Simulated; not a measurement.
Bk55+, 42 electrons, occupied as [Kr] 4d6. Calculated with a radial shooting solver on a logarithmic mesh with Libxc functionals: scalar-relativistic Kohn-Sham, BLYP, spin-polarised, spherical densities, finite nucleus; open shells are filled with parallel spins first (spin-orbit coupling, left out, can overturn this in heavy ions); Fermi nuclear charge, rms radius 5.82 fm (estimated from 0.836 A^(1/3) + 0.57 fm).

Radial electron density D(r) = 4 pi r^2 rho(r):

```
   r/bohr * D(r) (the largest magnitude, 193, reaches the edge; | marks zero)
0.0005172 |   *
0.0005831 |   *
0.0006575 |    *
0.0007413 |     *
0.0008291 |      *
0.0009349 |       *
 0.001054 |        *
 0.001188 |         *
  0.00134 |           *
 0.001511 |             *
 0.001703 |              *
 0.001905 |                *
 0.002148 |                   *
 0.002422 |                     *
 0.002731 |                        *
 0.003079 |                          *
 0.003472 |                             *
 0.003914 |                               *
 0.004378 |                                  *
 0.004936 |                                    *
 0.005566 |                                      *
 0.006275 |                                       *
 0.007075 |                                        *
 0.007978 |                                        *
 0.008995 |                                       *
  0.01006 |                                      *
  0.01134 |                                     *
  0.01279 |                                    *
  0.01442 |                                   *
  0.01626 |                                   *
  0.01833 |                                   *
  0.02067 |                                     *
  0.02312 |                                        *
  0.02607 |                                            *
  0.02939 |                                                 *
  0.03314 |                                                    *
  0.03736 |                                                      *
  0.04212 |                                                      *
   0.0475 |                                                   *
  0.05312 |                                                *
   0.0599 |                                            *
  0.06753 |                                          *
  0.07614 |                                          *
  0.08585 |                                             *
   0.0968 |                                                *
   0.1091 |                                                  *
   0.1221 |                                               *
   0.1376 |                                         *
   0.1552 |                                *
    0.175 |                        *
   0.1973 |                    *
   0.2224 |                   *
   0.2508 |                    *
   0.2805 |                    *
   0.3163 |                 *
   0.3566 |            *
   0.4021 |      *
   0.4533 |   *
   0.5111 |*
   0.5763 *
   0.6446 *
   0.7268 *
   0.8195 *
   0.9239 *
```

D(r) has 4 maxima, at r = 0.00773, 0.0389, 0.107, 0.261 bohr, and minima at 0.0159, 0.0697, 0.214 bohr, inside which lie 1.83, 10.78, 29.25 electrons.

Run time: the calculation behind this took 5.5 s of wall time on one thread (processor not recorded).
